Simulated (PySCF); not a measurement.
A PySCF script (with the pyscf-properties extension) for the NMR shieldings of SMILES O=C(C)[C@@H]([GeH3])[GeH2][SiH3], C3H12Ge2OSi, on a GFN2-xTB geometry:

```python
import basis_set_exchange as bse
import numpy as np
from pyscf import gto, dft
from pyscf.prop import nmr

atoms = """
C    -2.145705    1.890245    0.011578
C    -1.662501    0.506882   -0.327686
O    -2.186270   -0.178339   -1.186787
C    -0.509313   -0.023281    0.414355
Ge   -0.717386   -1.984665    0.288215
Ge    1.130422    0.513919   -0.605245
Si    3.092441   -0.480050    0.222483
H    -2.932365    2.193816   -0.674370
H    -1.313836    2.592114   -0.040744
H    -2.532148    1.894748    1.029771
H    -0.431937    0.373829    1.427209
H     0.202891   -2.640195    1.287632
H    -0.343554   -2.511443   -1.053996
H    -2.116915   -2.380309    0.622026
H     1.129951    2.041140   -0.569039
H     0.810507    0.244394   -2.055869
H     2.929059   -1.931711    0.294044
H     3.368992    0.044026    1.562007
H     4.217861   -0.155871   -0.653047
"""
names = dict.fromkeys(["C", "O", "Ge", "Si", "H"], "pcSseg-1")
basis = {el: gto.basis.parse(bse.get_basis(n, elements=[el], fmt="nwchem")) for el, n in names.items()}
mol = gto.M(atom=atoms, basis=basis, charge=0, verbose=0)
mf = dft.RKS(mol, xc="PBE0")
mf.grids.level = 2
mf.grids.alignment = dft.numint.BLKSIZE   # the property module wants whole blocks of grid points
mf.conv_tol = 1e-9
mf.kernel()

calc = nmr.RKS(mf)   # GIAO
C = mf.mo_coeff
Co = C[:, mf.mo_occ > 0]
resp = mf.gen_response(singlet=True, hermi=2)
def vind(x):   # induced exchange potential for any number of trial vectors
    d = np.einsum("pi,xij,qj->xpq", C, 2 * x.reshape(-1, C.shape[1], Co.shape[1]), Co, optimize=True)
    return np.einsum("xpq,pi,qj->xij", resp(d - d.transpose(0, 2, 1)), C, Co, optimize=True).ravel()
mo1, _ = nmr.rhf.solve_mo1(calc, with_cphf=vind)
sigma = calc.kernel(mo1)
for i, s in enumerate(sigma):   # ppm
    print("%2d %-2s %9.2f" % (i, mol.atom_pure_symbol(i), np.trace(s) / 3))
```

Question: What are the results?

Answer: 
```
 0 C     156.53
 1 C     -31.14
 2 O    -309.77
 3 C     158.00
 4 Ge   1560.62
 5 Ge   1524.55
 6 Si    460.48
 7 H      29.63
 8 H      28.90
 9 H      29.59
10 H      29.55
11 H      28.21
12 H      27.91
13 H      28.00
14 H      27.29
15 H      27.88
16 H      27.93
17 H      28.08
18 H      28.11
```

These numbers come from an equivalent density-fitted implementation of the same equations, which agrees with the script to about 0.01 ppm for H and up to a few tenths of a ppm for heavy atoms, so last digits may differ.

Relativistic effects, spin–orbit coupling among them, are left out; they matter for Ge and for the light atoms bonded to it.

Size and cost of the density-fitted run: 234 basis functions, 2.2 min wall time on 1 thread of an Arm Neoverse N1, shared host; peak memory 1.1 GiB.
